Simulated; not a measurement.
Reactions of `NB(Br)O[SiH3]`.

Program: an electronic-structure code. Geometries: PBE0-D4/def2-TZVP. ΔE: electronic, gas phase. CCSD(T)/CBS is the MP2 limit (def2-TZVPP, def2-QZVPP) plus CCSD(T) − MP2 in def2-TZVPP, frozen cores. This one scheme is used for every species, atoms too. DFT in def2-TZVPP. No spin–orbit coupling; open shells (•) take unrestricted orbitals. Spin–orbit coupling would lower the free atoms: a little for B, O, Si; clearly for Br. Bonds to Br are less sure, by a few kJ/mol each and by 10 to 20 or more in all where they break to atoms, as the def2 sets lack core-valence functions. Scalar relativity is left out up to krypton. One conformer a species, not always the lowest.

| reaction | PBE-D4 (kJ/mol) | PBE0-D4 (kJ/mol) | B2PLYP (kJ/mol) |
| --- | --- | --- | --- |
| `NB(Br)O[SiH3]` + H₂S → `NB(S)Br` + silanol | 54 | 59 | 65 |
| `NB(Br)O[SiH3]` + NH₃ → `NB(N)O[SiH3]` + HBr | 7 | 5 | 2 |
| `NB(Br)O[SiH3]` + HCl → `[SiH3]OB(Cl)Br` + NH₃ | 30 | 35 | 35 |
| `NB(Br)O[SiH3]` + silanol → `NB(O[SiH3])O[SiH3]` + HBr | -27 | -31 | -33 |
| `NB(Br)O[SiH3]` + H₂ → `NBBr` + silanol | 95 | 96 | 93 |
| `NB(Br)O[SiH3]` + HBr → `NB(Br)Br` + silanol | 46 | 49 | 53 |
| `NB(Br)O[SiH3]` → B• + Br• + 5 H• + N• + O• + Si• | 3717 | 3658 | 3638 |
| `NB(Br)O[SiH3]` + CH₃OH → `COB(N)Br` + silanol | 2 | 3 | 2 |
| `NB(Br)O[SiH3]` + H₂S → `NB(S)O[SiH3]` + HBr | 25 | 26 | 29 |
| `NB(Br)O[SiH3]` + H₂O → `OB(Br)O[SiH3]` + NH₃ | -15 | -14 | -18 |

Give the CCSD(T)/CBS values in the same order. (Best estimate.)

The program gave: 64, 7, 34, -31, 98, 51, 3680, 3, 30, -13 kJ/mol.

Largest T1 diagnostic: 0.014, for B•.

Wall-clock times of runs on species here (2 to 14 atoms): PBE-D4/def2-TZVPP single point (18 runs), 0.1 to 4.3 s each on 2 to 4 threads, plus one NVIDIA H100 GPU for one of the runs; PBE0-D4/def2-TZVP vibrational analysis (15 runs), 0.15 s to 3.4 min each on 2 to 4 threads, plus one NVIDIA H100 GPU for 2 of the runs. They ran on various AMD EPYC, Arm Neoverse and Intel Xeon processors (where recorded). Some hosts and some GPUs were shared, so the times are rough. The program was a development build.
